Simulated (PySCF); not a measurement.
`C#C[Si@H](N)P[SiH3]`, C2H8NPSi2

Cartesian coordinates in Å; atom numbers follow the order of the lines, from 1:
```xyz
14

C    -1.3799   -2.6084    0.5494
C    -1.1895   -1.4230    0.4801
Si   -0.8949    0.4030    0.2901
N    -2.1269    1.2876   -0.5245
P     0.9069    0.6039   -1.0342
Si    2.5246    0.0597    0.3899
H    -1.5429   -3.6460    0.6209
H    -0.7945    0.9847    1.6346
H    -2.1126    1.3303   -1.5314
H    -3.0743    1.2479   -0.1864
H     1.0229    1.9674   -0.8570
H     2.4440    0.7743    1.6676
H     3.7918    0.3950   -0.2602
H     2.4247   -1.3769    0.6346
```

Method used: PySCF, TDDFT PBE0/aug-cc-pVDZ circular dichroism and optical rotation, one conformer, gas phase. Geometry: GFN2-xTB.

The molecule is flexible and this is one conformer; a measurement averages over conformers.

(1) Draw the ECD and absorption spectra from the lowest 8 states, each a Gaussian of half-width 0.3 eV at 1/e height.

Results:

(1) 
```tsv
E (eV)	λ (nm)	Δε (L mol⁻¹ cm⁻¹)	ε (L mol⁻¹ cm⁻¹)
5.11	243	+0.16	116
5.26	236	+0.75	510
5.41	229	+2.32	1460
5.56	223	+5.08	2890
5.71	217	+7.65	4320
5.86	212	+6.50	5340
6.01	206	-0.51	6170
6.16	201	-7.58	7240
```
Δε uses R in velocity form, ε uses f in length form. Only the states computed contribute, so the short-wavelength end is incomplete.

Run time: the PySCF run behind this (14 atoms in its input) took 1.7 min of wall time on one thread of Arm Neoverse V1, with a peak memory of 0.91 GiB. The host was shared with other jobs, which can slow a run.
